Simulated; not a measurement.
A set of 12 reactions (hydrolysis), with CCSD(T)/CBS values in kJ/mol:

```json
{"reaction": "`[CH3][V](=[NH])([F])[F]` + H₂O → `[CH3][V](=[NH])([OH])[F]` + H–F", "ΔE": "40.1"}
{"reaction": "`[NH2][Mo]([F])(=[S])=[S]` + H₂O → `[OH][Mo]([F])(=[S])=[S]` + NH₃", "ΔE": "-7.1"}
{"reaction": "`C[SiH2]B(N)F` + H₂O → `NB(O)F` + `C[SiH3]`", "ΔE": "-131.0"}
{"reaction": "`C/C(F)=C\\F` + H₂O → `C/C(F)=C\\O` + H–F", "ΔE": "-9.7"}
{"reaction": "`[CH3][GeH]1[O][SiH2]1` + H₂O → `[OH][GeH]1[O][SiH2]1` + CH₄", "ΔE": "-42.5"}
{"reaction": "`C=C[SiH2]S[SiH](Cl)Cl` + H₂O → `O[SiH](Cl)Cl` + `C=C[SiH2]S`", "ΔE": "-35.4"}
{"reaction": "`[OH][Ga]([Cl])[Cl]` + H₂O → `[OH][Ga]([OH])[Cl]` + HCl", "ΔE": "56.7"}
{"reaction": "`[O]=[V]([OH])([OH])[F]` + H₂O → `[O]=[V]([OH])([OH])[OH]` + H–F", "ΔE": "25.3"}
{"reaction": "`NC[SiH2]BF` + H₂O → `OBF` + `NC[SiH3]`", "ΔE": "-179.2"}
{"reaction": "`C=[N][AlH][SH]` + H₂O → `[OH][AlH][SH]` + `C=N`", "ΔE": "-62.9"}
{"reaction": "`[SiH3][O][Sc]([Cl])[Cl]` + H₂O → `[OH][Sc]([Cl])[Cl]` + `O[SiH3]`", "ΔE": "28.6"}
{"reaction": "`[O]=[W](=[O])([F])[F]` + H₂O → `[O]=[W](=[O])([OH])[F]` + H–F", "ΔE": "14.5"}
```

Gas-phase electronic energies from the program, PBE0-D4/def2-TZVP geometries. CBS: MP2 limit from def2 TZ/QZ plus the TZ coupled-cluster correction, frozen cores. This one scheme is used for every species. Double bonds are as drawn, so ΔE can hold a change between cis and trans. DFT in def2-TZVPP. def2 core potentials past Kr. For Ga, Ge, Mo, Sc, V, W outer-core shells are correlated without core-valence functions, which leaves a few kJ/mol of doubt a bond. Scalar relativity is left out up to krypton. One conformer a species, not always the lowest.

**Question.** Give the mean, mean absolute and largest difference (level minus CCSD(T)/CBS, kJ/mol) for: PBE-D4, r2SCAN-D4, PBE0-D4, ωB97X-V, ωB97M-V, B2PLYP, r2SCAN, HF/def2-TZVPP, SCS-MP2/def2-TZVPP, CCSD/def2-TZVPP, CCSD(T)/def2-TZVPP, HF/def2-QZVPP, MP2/def2-QZVPP, CCSD/CBS(def2). (Estimate.)

**Answer.** The calculation gave: 
```
             level  mean  mean absolute  largest
            PBE-D4   2.8            6.4     11.7
         r2SCAN-D4  -1.0            6.7    -11.7
           PBE0-D4   2.1            4.1      7.4
           ωB97X-V  -0.8            6.2     11.4
           ωB97M-V  -1.4            6.0      9.3
            B2PLYP  -4.1            7.6    -17.0
            r2SCAN  -1.7            7.6    -12.4
     HF/def2-TZVPP  -6.6           14.7    -38.9
SCS-MP2/def2-TZVPP  -3.8            5.0    -10.7
   CCSD/def2-TZVPP  -2.7            4.5    -13.0
CCSD(T)/def2-TZVPP  -2.3            2.9     -6.8
     HF/def2-QZVPP  -6.3           15.0    -40.0
    MP2/def2-QZVPP  -1.6            3.1     -7.6
    CCSD/CBS(def2)  -0.4            1.8     -6.2
```

The largest T1 diagnostic in the set is 0.032, for `[O]=[V]([OH])([OH])[OH]` (customary mark 0.02).

CCSD(T)/CBS is a level of theory with its own doubt, and the functionals carry their triple-zeta basis error, so these figures describe this set and don't rank the functionals.

Wall times of runs on species here (2 to 13 atoms): PBE-D4/def2-TZVPP single point (34 runs), 0.2 to 4.5 s each on 2 to 4 threads, plus one NVIDIA H100 GPU for one of the runs; r2SCAN-D4/def2-TZVPP single point (34 runs), 0.45 to 10 s each on 2 to 4 threads, plus one NVIDIA H100 GPU for one of the runs; wB97X-V/def2-TZVPP single point (34 runs), 0.4 to 15 s each on 2 to 4 threads, plus one NVIDIA H100 GPU for one of the runs; CCSD(T)/def2-QZVPP single point (8 runs), 0.75 s to 1.9 min each on 2 threads, plus one NVIDIA H100 GPU for one of the runs; PBE0-D4/def2-TZVP relaxation (34 runs), 0.65 to 54 s each on 2 to 4 threads, plus one NVIDIA H100 GPU for one of the runs; PBE0-D4/def2-TZVP vibrational analysis (29 runs), 0.8 s to 3.6 min each on 2 to 4 threads. They ran on various AMD EPYC, Arm Neoverse and Intel Xeon processors (where recorded). Some hosts and some GPUs were shared, and the program was a development build.
